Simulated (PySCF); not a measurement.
**How methods differ on the excitation energy of Ac⁺**

Ac⁺ [Rn] 7s2 (1S) → Ac⁺ [Rn] 5f1 7s1 (3F), as a difference of total energies. Computed with PySCF 2.14 in cc-pVDZ-X2C, with scalar relativity by spin-free X2C-1e. Correlated levels: valence and next inner shell: [Kr] 4d10 4f14 frozen. The calculations carry no spin-orbit coupling.

```json
{"method": "UHF", "excitation energy (eV)": "4.856"}
{"method": "MP2 (valence and next inner shell)", "excitation energy (eV)": "4.930"}
{"method": "SCS-MP2 (valence and next inner shell)", "excitation energy (eV)": "5.042"}
{"method": "CCSD (valence and next inner shell)", "excitation energy (eV)": "4.864"}
{"method": "CCSD(T) (valence and next inner shell)", "excitation energy (eV)": "4.768"}
```

How much does correlation contribute at CCSD(T) (valence and next inner shell)?

4.768 − (4.856) = -0.088 eV, measured against UHF.

A first-order spin-orbit estimate (lowest level to lowest level, LS coupling) adds -0.230 eV.

The basis was made for the ground configuration and has no added diffuse functions, so the excitation energy can come out too high.

The coupled-cluster amplitudes are large for the upper state (T1 above 0.03 or a double amplitude above 0.15), so a single reference is strained.
